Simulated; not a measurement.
PBE against PBE0 for In2(mu-F)2Cl4, multiplicity 1. Each level is taken at its own relaxed geometries (where no basis is named, def2-SVP with def2 ECPs; DFT functionals carry a dispersion term only where D3 is named).

The structure compared is the lowest at PBE0 among those that both levels reach and that pass the checks made (modes over 15 cm⁻¹, clear bonding, no singlet with degenerate open orbitals and, where defined, T1 under 0.022 for singlets or 0.03 for open shells and <S²> within 0.1 of the pure value). Its geometry at PBE0:

```xyz
8

In    -0.1201     1.2277    -1.1360
In     0.1198    -1.2284     1.1353
F     -1.2236     0.2096     0.3560
Cl     0.4695     3.3259    -0.3655
Cl    -0.8480     0.5652    -3.2277
F      1.2214    -0.2143    -0.3607
Cl     0.8486    -0.5546     3.2231
Cl    -0.4676    -3.3312     0.3756
```
Charge 0, spin multiplicity 1.

```csv
quantity,PBE,PBE0,PBE − PBE0
mean Cl–In bond (Å),2.333,2.312,+0.021
mean F–In bond (Å),2.144,2.117,+0.027
highest mode (cm⁻¹),427,455,-28
harmonic zero-point energy (kcal/mol),5.66,5.97,-0.32
```

The ab initio and DFT runs are restricted. PBE started from a stationary point reached with GFN2-xTB; PBE0 started from a stationary point reached with GFN2-xTB. Only some starts were tried; other isomers or loose complexes may lie lower. Modes are matched by rank, not by symmetry. 

PBE0 is itself an approximate functional, so these are differences between two approximations. Differences are taken before rounding.
Bonds are judged by distance (1.2 times the sum of covalent radii, 1.32 for bridging hydrogen, 1.5 where pieces are held stiffly; atoms across a flat four-ring of two O, N, S or halogen bridges, and doubly bridged s-block atoms, are not joined).
